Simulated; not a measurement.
Two isomers of C2H8Si2: A = `C1C[SiH2][SiH2]1`, B = `CC1[SiH2][SiH2]1`.

Computed with an electronic-structure code on PBE0-D4/def2-TZVP structures; ΔE is electronic, products minus reactants. CCSD(T)/CBS adds triple-zeta CCSD(T) − MP2 to the extrapolated MP2 energy (def2 sets, frozen cores). DFT in def2-TZVPP.

Question: Which isomer does CCSD(T)/CBS put lower? Give the gap. (An estimate is asked.)

Answer: the program gave: A, by 65.6 kJ/mol.

Question: Give E(B) − E(A) in kJ/mol with CCSD/def2-TZVPP, PBE-D4, CCSD(T)/def2-TZVPP, B2PLYP, HF/def2-TZVPP, PBE0-D4, ωB97M-V. (Estimate.)

Answer: Computed: CCSD/def2-TZVPP 67.8, PBE-D4 59.9, CCSD(T)/def2-TZVPP 66.2, B2PLYP 63.5, HF/def2-TZVPP 71.3, PBE0-D4 65.0, ωB97M-V 66.7. None reverses the order clearly.

Largest T1 diagnostic: 0.012.

From PBE to PBE0 (25 % exact exchange), in def2-TZVPP and without D4, E(B) − E(A) moves by +5.3 kJ/mol. In def2-TZVPP, CCSD(T) changes the Hartree–Fock value by −5.1 kJ/mol (the triples alone add −1.6 kJ/mol) and MP2 changes it by −4.4 kJ/mol.

Wall times of runs on species here (12 atoms): PBE-D4/def2-TZVPP single point (2 runs), 2.5 to 2.8 s each; PBE0-D4/def2-TZVP vibrational analysis, 2.7 min. They ran on 4 threads of AMD EPYC 7R13 or AMD EPYC 7R43. The hosts were shared, so the times are rough. The program was a development build.
